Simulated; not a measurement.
Reactions of CH₇ClSSi₂ (`C[SiH](S)[SiH2]Cl`).

Calculated with an electronic-structure code (gas phase, PBE0-D4/def2-TZVP geometries, no zero-point term in ΔE). CCSD(T)/CBS adds triple-zeta CCSD(T) − MP2 to the extrapolated MP2 energy (def2 sets, frozen cores). This one scheme is used for every species, atoms too. DFT in def2-TZVPP. B3LYP here is the variant with VWN-RPA as its local correlation; programs differ in this. Open shells (•) are unrestricted, without spin–orbit coupling. Spin–orbit coupling would lower the free atoms: a little for C, Cl, S, Si. Each species was taken in one conformer, which may not be the lowest. Close contacts that the SMILES don't draw, and that count in the energies: Al···S 2.52 Å in `C[SiH](S)[SiH2][AlH2]`.

```json
{"reaction": "`C[SiH](S)[SiH2]Cl` + NH₃ → `C[SiH](N)S` + `[SiH3]Cl`", "r2SCAN-D4 (kJ/mol)": "-49", "B3LYP-D4 (kJ/mol)": "-49", "MP2/CBS(def2) (kJ/mol)": "-57"}
{"reaction": "`C[SiH](S)[SiH2]Cl` → `C[SiH2]Cl` + `[SiH]S`", "r2SCAN-D4 (kJ/mol)": "174", "B3LYP-D4 (kJ/mol)": "156", "MP2/CBS(def2) (kJ/mol)": "176"}
{"reaction": "`C[SiH](S)[SiH2]Cl` → `S[SiH2]Cl` + `C[SiH]`", "r2SCAN-D4 (kJ/mol)": "257", "B3LYP-D4 (kJ/mol)": "235", "MP2/CBS(def2) (kJ/mol)": "253"}
{"reaction": "`C[SiH](S)[SiH2]Cl` + `[AlH3]` → `C[SiH](S)[SiH2][AlH2]` + HCl", "r2SCAN-D4 (kJ/mol)": "24", "B3LYP-D4 (kJ/mol)": "41", "MP2/CBS(def2) (kJ/mol)": "43"}
{"reaction": "`C[SiH](S)[SiH2]Cl` + CH₄ → `C[SiH](C)[SiH2]Cl` + H₂S", "r2SCAN-D4 (kJ/mol)": "73", "B3LYP-D4 (kJ/mol)": "71", "MP2/CBS(def2) (kJ/mol)": "76"}
{"reaction": "`C[SiH](S)[SiH2]Cl` → C• + Cl• + 7 H• + S• + 2 Si•", "r2SCAN-D4 (kJ/mol)": "3943", "B3LYP-D4 (kJ/mol)": "3912", "MP2/CBS(def2) (kJ/mol)": "3955"}
{"reaction": "`C[SiH](S)[SiH2]Cl` + H–F → `C[SiH](F)[SiH2]Cl` + H₂S", "r2SCAN-D4 (kJ/mol)": "-66", "B3LYP-D4 (kJ/mol)": "-68", "MP2/CBS(def2) (kJ/mol)": "-54"}
{"reaction": "`C[SiH](S)[SiH2]Cl` → `C[SiH](S)Cl` + `[SiH2]`", "r2SCAN-D4 (kJ/mol)": "249", "B3LYP-D4 (kJ/mol)": "225", "MP2/CBS(def2) (kJ/mol)": "243"}
{"reaction": "`C[SiH](S)[SiH2]Cl` + H₂O → `C[SiH](O)S` + `[SiH3]Cl`", "r2SCAN-D4 (kJ/mol)": "-101", "B3LYP-D4 (kJ/mol)": "-100", "MP2/CBS(def2) (kJ/mol)": "-103"}
{"reaction": "`C[SiH](S)[SiH2]Cl` + `O[SiH3]` → `C[SiH](S)O[SiH3]` + `[SiH3]Cl`", "r2SCAN-D4 (kJ/mol)": "-117", "B3LYP-D4 (kJ/mol)": "-121", "MP2/CBS(def2) (kJ/mol)": "-125"}
```

(1) Give the CCSD(T)/CBS values in the same order. (Estimate.)

Largest T1 diagnostic: 0.016, for `[SiH]S`.

Results:

(1) The program gave: -52, 162, 238, 34, 70, 3934, -62, 227, -100, -121 kJ/mol.

Wall times of runs on species here (2 to 14 atoms): PBE0-D4/def2-TZVPP single point (22 runs), 0.15 to 6.5 s each on 2 to 4 threads, plus one NVIDIA H100 GPU for one of the runs; r2SCAN-D4/def2-TZVPP single point (22 runs), 0.45 to 8.5 s each on 2 to 4 threads, plus one NVIDIA H100 GPU for one of the runs; CCSD(T)/def2-TZVPP single point (22 runs), 0.25 s to 14 min each on 2 to 4 threads, plus one NVIDIA H100 GPU for one of the runs; PBE0-D4/def2-TZVP vibrational analysis (18 runs), 0.8 s to 4.5 min each on 2 to 4 threads. They ran on various AMD EPYC, Arm Neoverse and Intel Xeon processors (where recorded). Some hosts and some GPUs were shared with other jobs. The program was a development build.
